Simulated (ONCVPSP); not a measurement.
Cutoff test, zirconium (Zr), ONCV

ONCVPSP 4.0.1 input, shortened (lines: element, Z, core and valence counts, functional; n l f; lmax; l rc ep ncon nbas qcut; lloc lpopt rc5 dvloc0; l nproj debl; icmod fcfact rcfact), LDA (Perdew-Zunger), scalar-relativistic:

```
  Zr 40.00    6    4        3      upf
    1    0    2.00
    2    0    2.00
    2    1    6.00
    3    0    2.00
    3    1    6.00
    3    2   10.00
    4    0    2.00
    4    1    6.00
    4    2    2.00
    5    0    2.00
    2
    0    1.95    0.00    4    7    5.70
    1    1.85    0.00    4    8    8.20
    2    1.70    0.00    4    9    6.20
    4    5    1.40    0.00
    0    2    3.50
    1    2    1.30
    2    2    1.40
    1    0.65    0.00
```

Question: For each optimised wave give the share of its norm inside rc, the residual kinetic energy above qcut (Ha) and the cutoffs (Ha) for errors of 10, 1, 0.1 and 0.01 mHa per electron.

Answer:

| wave | norm inside rc | residual KE | 10 mHa | 1 mHa | 0.1 mHa | 0.01 mHa |
| --- | --- | --- | --- | --- | --- | --- |
| 4s | 0.944 | 2.5e-05 | 8.5 | 12.1 | 14.6 | 25.6 |
| 5s | 0.060 | 2.9e-05 | 3.8 | 11.2 | 14.5 | 22.7 |
| 4p | 0.844 | 3.5e-08 | 7.4 | 17.0 | 22.6 | 26.5 |
| p projector 2 | 0.074 | 4.5e-08 | 6.3 | 12.8 | 21.4 | 26.1 |
| 4d | 0.344 | 6.5e-05 | 10.9 | 15.1 | 18.7 | 59.0 |
| d projector 2 | 0.220 | 2.7e-04 | 13.1 | 17.2 | 20.9 | 45.0 |

The occupied waves need 17 Ha and 23 Ha for 1 and 0.1 mHa. 1 of 4 tests not solved or not reliable.

Run time: the ONCVPSP run behind this needed 2.6 s of wall time on one thread (processor not recorded).
